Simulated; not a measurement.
Single points on cis-Co(H2O)2(tfac)2 (C10H12CoF6O6).

```yaml
crystal:
  periodic: [false, false, false]
  atoms:
    - {symbol: Co, position_ang: [0.950256, 0.036446, 1.075452]}
    - {symbol: O, position_ang: [0.812418, -0.519097, 3.192177]}
    - {symbol: H, position_ang: [0.966249, -1.456879, 2.929203]}
    - {symbol: H, position_ang: [-0.161997, -0.478185, 3.277512]}
    - {symbol: O, position_ang: [3.045056, 0.683718, 1.168254]}
    - {symbol: H, position_ang: [2.743955, 1.616929, 1.268791]}
    - {symbol: H, position_ang: [3.253147, 0.632659, 0.212779]}
    - {symbol: O, position_ang: [-1.064868, -0.128717, 0.982257]}
    - {symbol: C, position_ang: [-1.788809, 0.754319, 0.410059]}
    - {symbol: C, position_ang: [-3.126341, 0.292798, -0.119441]}
    - {symbol: C, position_ang: [-1.403959, 2.111490, 0.206713]}
    - {symbol: C, position_ang: [-0.179073, 2.650814, 0.618152]}
    - {symbol: C, position_ang: [0.082240, 4.154012, 0.419248]}
    - {symbol: F, position_ang: [0.167123, 4.776163, 1.616693]}
    - {symbol: F, position_ang: [-0.883623, 4.770071, -0.297220]}
    - {symbol: F, position_ang: [1.256964, 4.340132, -0.222945]}
    - {symbol: O, position_ang: [0.791743, 2.042175, 1.184050]}
    - {symbol: H, position_ang: [-3.496543, -0.561843, 0.477107]}
    - {symbol: H, position_ang: [-2.972537, -0.062522, -1.161415]}
    - {symbol: H, position_ang: [-3.880230, 1.101996, -0.146410]}
    - {symbol: H, position_ang: [-2.119269, 2.784330, -0.281509]}
    - {symbol: O, position_ang: [1.124352, -1.981837, 1.027505]}
    - {symbol: C, position_ang: [0.749823, -2.699889, 0.038157]}
    - {symbol: C, position_ang: [0.563468, -4.174177, 0.310439]}
    - {symbol: C, position_ang: [0.500423, -2.191422, -1.265805]}
    - {symbol: C, position_ang: [0.680951, -0.849142, -1.638507]}
    - {symbol: C, position_ang: [0.255623, -0.421060, -3.055695]}
    - {symbol: F, position_ang: [-0.898867, 0.293103, -2.973302]}
    - {symbol: F, position_ang: [0.026418, -1.465675, -3.883758]}
    - {symbol: F, position_ang: [1.183772, 0.366652, -3.627386]}
    - {symbol: O, position_ang: [1.112333, 0.119857, -0.930921]}
    - {symbol: H, position_ang: [-0.237230, -4.306708, 1.068348]}
    - {symbol: H, position_ang: [1.492025, -4.589389, 0.753367]}
    - {symbol: H, position_ang: [0.300422, -4.750354, -0.595403]}
    - {symbol: H, position_ang: [0.154575, -2.890768, -2.036524]}
basis:
  gaussian: {orbitals: def2-TZVP, fitting: {mean_field: def2-universal-jkfit}, initial_orbitals: start.molden}
magnetization: {spin_polarized: true, initial_magnetization: 3}
hamiltonian: {xc: pbe, dispersion: d4}
scf: {omitted_lower_state_checks: [starts]}
output: {forces: true, orbitals: {seedname: orbitals}}
```

The file start.molden holds the orbitals of an earlier run on this structure, at another level or in another basis.

```sh
$ dft run in.yaml --threads 2 --pin off --events-out ev --progress --plain --max-ram 22528MiB --backend cuda --devices 0, --max-vram 18GiB
```

It prints (some lines left out):

```
Functional definition: PBE
2154 factors; integrals over basis functions are off by at most 1.6e0 eV
mean field evaluation 1: about -76748.5173 eV, gradient 1.7e1 eV
mean field evaluation 2: about -76749.3336 eV, gradient 1.0e0 eV
mean field evaluation 4: about -76749.3800 eV, gradient 2.4e-1 eV
mean field evaluation 8: about -76749.3809 eV, gradient 1.4e-4 eV
mean field -76749.38086583 eV, -2820.4877242205 hartree, gradient 1.6e-5 eV, S^2 3.773213; 0 other end points of the search recorded, 0 dependent functions left out
reference -76749.38093101 eV, -2820.4877266156 hartree; 102, 99 occupied and 697, 700 virtual orbitals, 2154 factors
Total energy: -76750.58113409 eV, -2820.5318332655 hartree
Atom 0 at     0.950256     0.036446     1.075452 Å, force    -0.158767    -0.016250    -0.163710 eV/Å
Atom 1 at     0.812418    -0.519097     3.192177 Å, force    -0.179812    -0.189095     0.055370 eV/Å
Atom 2 at     0.966249    -1.456879     2.929203 Å, force     0.072050     0.113432     0.102708 eV/Å
Atom 3 at    -0.161997    -0.478185     3.277512 Å, force     0.128865     0.091433     0.068881 eV/Å
Atom 4 at     3.045056     0.683718     1.168254 Å, force     0.075156     0.190595    -0.173907 eV/Å
Atom 5 at     2.743955     1.616929     1.268791 Å, force     0.102448    -0.114635     0.092164 eV/Å
Atom 6 at     3.253147     0.632659     0.212779 Å, force     0.050604    -0.080361     0.135019 eV/Å
Atom 7 at    -1.064868    -0.128717     0.982257 Å, force    -0.123063     0.112437    -0.042564 eV/Å
Atom 8 at    -1.788809     0.754319     0.410059 Å, force     0.017798     0.160390    -0.047853 eV/Å
Atom 9 at    -3.126341     0.292798    -0.119441 Å, force    -0.130714    -0.071016    -0.059948 eV/Å
Atom 10 at    -1.403959     2.111490     0.206713 Å, force     0.049791     0.070872     0.025866 eV/Å
Atom 11 at    -0.179073     2.650814     0.618152 Å, force    -0.289863    -0.250049    -0.014403 eV/Å
Atom 12 at     0.082240     4.154012     0.419248 Å, force    -0.061112    -0.262418    -0.015400 eV/Å
Atom 13 at     0.167123     4.776163     1.616693 Å, force     0.011189     0.132164     0.168249 eV/Å
Atom 14 at    -0.883623     4.770071    -0.297220 Å, force    -0.077068     0.115742    -0.078005 eV/Å
Atom 15 at     1.256964     4.340132    -0.222945 Å, force     0.149284     0.086114    -0.100775 eV/Å
Atom 16 at     0.791743     2.042175     1.184050 Å, force    -0.148796     0.071693    -0.030440 eV/Å
Atom 17 at    -3.496543    -0.561843     0.477107 Å, force     0.085221     0.236521    -0.152065 eV/Å
Atom 18 at    -2.972537    -0.062522    -1.161415 Å, force    -0.064280     0.082061     0.261091 eV/Å
Atom 19 at    -3.880230     1.101996    -0.146410 Å, force     0.211063    -0.202528     0.019265 eV/Å
Atom 20 at    -2.119269     2.784330    -0.281509 Å, force     0.192154    -0.215560     0.143139 eV/Å
Atom 21 at     1.124352    -1.981837     1.027505 Å, force    -0.000577    -0.093283    -0.158958 eV/Å
Atom 22 at     0.749823    -2.699889     0.038157 Å, force    -0.010712     0.033369    -0.169075 eV/Å
Atom 23 at     0.563468    -4.174177     0.310439 Å, force    -0.011444    -0.182555     0.083638 eV/Å
Atom 24 at     0.500423    -2.191422    -1.265805 Å, force    -0.009852     0.037789    -0.040389 eV/Å
Atom 25 at     0.680951    -0.849142    -1.638507 Å, force    -0.001664    -0.259817     0.214647 eV/Å
Atom 26 at     0.255623    -0.421060    -3.055695 Å, force     0.092326    -0.080761     0.206227 eV/Å
Atom 27 at    -0.898867     0.293103    -2.973302 Å, force    -0.133834     0.079508    -0.056017 eV/Å
Atom 28 at     0.026418    -1.465675    -3.883758 Å, force    -0.033567    -0.086693    -0.139605 eV/Å
Atom 29 at     1.183772     0.366652    -3.627386 Å, force     0.112006     0.103541    -0.128358 eV/Å
Atom 30 at     1.112333     0.119857    -0.930921 Å, force    -0.046983    -0.133570    -0.131482 eV/Å
Atom 31 at    -0.237230    -4.306708     1.068348 Å, force     0.200315     0.041801    -0.214186 eV/Å
Atom 32 at     1.492025    -4.589389     0.753367 Å, force    -0.239052     0.116248    -0.135727 eV/Å
Atom 33 at     0.300422    -4.750354    -0.595403 Å, force     0.072973     0.173827     0.233083 eV/Å
Atom 34 at     0.154575    -2.890768    -2.036524 Å, force     0.097917     0.189054     0.243520 eV/Å
Dipole moment:    -0.355896    -0.859685     0.214750 e Å
Checks for a lower state left out: starts
```

Hardware: 2 threads of AMD EPYC 7R13 on a shared host and a share (18 GiB) of an NVIDIA H100 80GB HBM3. Wall time 10 s, peak host memory 1.4 GiB.

As the first input, with `gaussian: {orbitals: def2-SVP, initial_orbitals: start.molden}`, `hamiltonian: {xc: {text: "exchange = 0.65*pbe_x + 0.35*exact_x\ncorrelation = pbe_c"}}`, `output: {orbitals: {seedname: orbitals}}` (abridged; 8 s):

```
Functional definition: unnamed
mean field -76700.08236065 eV, -2818.6760375706 hartree, gradient 4.9e-6 eV, S^2 3.755997
Total energy: -76700.08240472 eV, -2818.6760391903 hartree
Checks for a lower state left out: starts
```

First input, but with `hamiltonian: {xc: pbe0, dispersion: d4}`, `output: {orbitals: {seedname: orbitals}}` (abridged; 19 s):

```
Functional definition: PBE0
mean field -76749.69085819 eV, -2820.4991162297 hartree, gradient 1.4e-5 eV, S^2 3.758895
Total energy: -76750.73913931 eV, -2820.5376398503 hartree
Checks for a lower state left out: starts
```

First input, but with `gaussian: {orbitals: STO-3G}`, `hamiltonian: {xc: hf}`, `output: {orbitals: {seedname: orbitals}}` (abridged; 3.4 s):

```
Functional definition: HF
mean field evaluation 16: about -75614.4530 eV, gradient 3.2e-1 eV
mean field -75614.46919013 eV, -2778.7804894092 hartree, gradient 8.1e-6 eV, S^2 4.957479
Total energy: -75614.46919013 eV, -2778.7804894092 hartree
Checks for a lower state left out: starts
```

As the first input, with `gaussian: {orbitals: def2-SVP, initial_orbitals: start.molden}`, `hamiltonian: {xc: {text: "exchange = 0.85*pbe_x + 0.15*exact_x\ncorrelation = pbe_c"}}`, `output: {orbitals: {seedname: orbitals}}` (abridged; 7 s):

```
Functional definition: unnamed
mean field -76698.96187412 eV, -2818.6348604502 hartree, gradient 1.3e-5 eV, S^2 3.759266
Total energy: -76698.96193226 eV, -2818.6348625870 hartree
Checks for a lower state left out: starts
```

Geometry: PBE-D4/def2-SVP.

Single mean-field runs in def2-TZVP are fitted with def2-universal-jkfit. At HF/STO-3G the charge 0 quartet is spin-contaminated (final ⟨S²⟩ up to 4.96, 3.75 for a pure state).
